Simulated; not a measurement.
Consider the redistribution: `[CH3][AlH][SnH2][SiH3]` + `CC[SiH2]S` → `[CH3][AlH][SiH2]S` + `C[CH2][SnH2][SiH3]`.

Computed with an electronic-structure code on PBE0-D4/def2-TZVP structures; ΔE is electronic, products minus reactants. CCSD(T)/CBS adds triple-zeta CCSD(T) − MP2 to the extrapolated MP2 energy (def2 sets, frozen cores). DFT in def2-TZVPP. def2 core potentials past Kr. For Sn outer-core shells are correlated without core-valence functions, which leaves a few kJ/mol of doubt a bond. One conformer a species, not always the lowest.

`[CH3][AlH][SnH2][SiH3]`:

```xyz
13

C     1.755    0.403   -1.751
Al    1.737    0.728    0.173
Sn   -0.397    0.117    1.644
Si   -2.316   -0.880    0.262
H     2.593   -0.250   -2.018
H     0.837   -0.052   -2.128
H     1.915    1.343   -2.292
H     3.015    1.371    0.872
H    -1.020    1.487    2.468
H    -0.017   -1.013    2.879
H    -2.743    0.084   -0.789
H    -3.501   -1.215    1.097
H    -1.859   -2.123   -0.419
```

`CC[SiH2]S`:

Cartesian coordinates in Å:
```
C -1.437 0.181 0.950
C 0.066 0.193 0.684
Si 0.484 -0.060 -1.123
S 2.590 0.005 -1.512
H -1.946 0.980 0.404
H -1.892 -0.765 0.642
H -1.656 0.319 2.011
H 0.513 1.139 1.005
H 0.565 -0.592 1.263
H -0.090 -1.352 -1.590
H -0.068 1.040 -1.956
H 2.872 -1.086 -0.780
```

`[CH3][AlH][SiH2]S`:

Cartesian coordinates in Å:
```
C 0.594 -1.949 -1.205
Al 0.162 -0.055 -1.012
Si -0.374 0.896 1.195
S -0.768 2.992 0.919
H 0.526 -2.512 -0.272
H -0.070 -2.421 -1.937
H 1.612 -2.065 -1.595
H 0.158 0.895 -2.288
H 0.743 0.714 2.170
H -1.560 0.234 1.816
H -1.023 3.270 2.209
```

`C[CH2][SnH2][SiH3]`:

Cartesian coordinates in Å:
```
C 0.536 -1.167 -1.529
C -0.634 -1.273 -0.563
Sn -0.299 -0.221 1.289
Si 0.145 2.267 0.843
H 1.454 -1.575 -1.098
H 0.742 -0.130 -1.806
H 0.340 -1.717 -2.455
H -1.548 -0.867 -1.005
H -0.841 -2.314 -0.306
H -1.653 -0.406 2.322
H 1.057 -0.918 2.074
H -1.035 2.890 0.183
H 1.318 2.431 -0.057
H 0.418 3.000 2.108
```

| level | ΔE (kJ/mol) |
| --- | --- |
| PBE-D4 | 62.3 |
| MP2/def2-QZVPP | 69.6 |
| SCS-MP2/def2-QZVPP | 67.3 |
| CCSD/CBS(def2) | 66.8 |

Task: What does CCSD(T)/CBS give? (Best estimate.)

Result: the program gave: +65.4 kJ/mol. The listed levels differ from it by -3.1, 4.2, 1.9, 1.4 kJ/mol.

Largest T1 diagnostic among the species: 0.013.

From PBE to PBE0 (25 % exact exchange), in def2-TZVPP and without D4, ΔE moves by +3.9 kJ/mol. In def2-TZVPP, CCSD(T) changes the Hartree–Fock value by −9.2 kJ/mol (the triples alone add −1.4 kJ/mol) and MP2 changes it by −4.0 kJ/mol.

CCSD(T)/CBS has its own doubt, a few kJ/mol and more with outer-core shells, so smaller differences from it don't rank the levels.

Wall times of runs on species here (11 to 14 atoms): PBE-D4/def2-TZVPP single point (4 runs), 2.2 to 3.4 s each on 2 to 4 threads, plus one NVIDIA H100 GPU for one of the runs; PBE0-D4/def2-TZVPP single point (4 runs), 1.7 to 4.6 s each on 2 to 4 threads, plus one NVIDIA H100 GPU for one of the runs; MP2/def2-QZVPP single point (4 runs), 3.8 to 43 s each on 2 to 4 threads, plus one NVIDIA H100 GPU for one of the runs; PBE0-D4/def2-TZVP relaxation (4 runs), 9.1 to 85 s each on 2 to 4 threads, plus one NVIDIA H100 GPU for one of the runs; CCSD(T)/def2-TZVPP single point (4 runs), 4 s to 5.9 min each on 2 to 4 threads, plus one NVIDIA H100 GPU for one of the runs; PBE0-D4/def2-TZVP vibrational analysis, 2.6 min on 4 threads. They ran on various AMD EPYC, Arm Neoverse and Intel Xeon processors. The hosts and some GPUs were shared, and the program was a development build.
